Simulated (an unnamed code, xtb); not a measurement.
One start relaxed at several levels (xtb for GFN2-xTB, else the unnamed code in def2-TZVP; the unnamed code runs restricted): [F5Si2]+ (intended: bonds 5 F–Si, 1 Si–Si), torsions set: F1-Si2-Si4-F5 = -60 deg.

```xyz
7

F      1.2989     1.3363    -1.7605
Si     0.0893     0.8973    -0.8813
F     -1.0823     1.8378    -1.3059
Si    -0.0595    -0.7770     0.7447
F      0.2757    -2.1268     0.0445
F      0.9873    -0.4307     1.8447
F     -1.5093    -0.7371     1.3140
```
Charge +1, spin multiplicity 1.

Bonds are judged by distance (1.2 times the sum of covalent radii, 1.32 for bridging hydrogen, 1.5 where pieces are held stiffly; atoms across a flat four-ring of two O, N, S or halogen bridges, and doubly bridged s-block atoms, are not joined).

```
level                                                        first stationary point  lowering from it (kcal/mol)  final structure  point group  F–Si bonds (Å)  Si–Si bonds (Å)  lowest mode (cm⁻¹)  rough cost (core-s, shared machine)
------------  ---------------------------------------------------------------------  ---------------------------  ---------------  -----------  --------------  ---------------  ------------------  -----------------------------------
GFN2-xTB      very flat minimum (lowest mode 2i cm⁻¹; its symmetry is not resolved)                          0.0       same bonds           Cs  1.557 to 1.560            2.339                  2i                                    -
PBE           very flat minimum (lowest mode 4i cm⁻¹; its symmetry is not resolved)                          0.0       same bonds           C1  1.558 to 1.565            2.427                  4i                                  200
B3LYP (VWN5)  very flat minimum (lowest mode 4i cm⁻¹; its symmetry is not resolved)                          0.0       same bonds           Cs  1.544 to 1.552            2.426                  4i                                  300
```
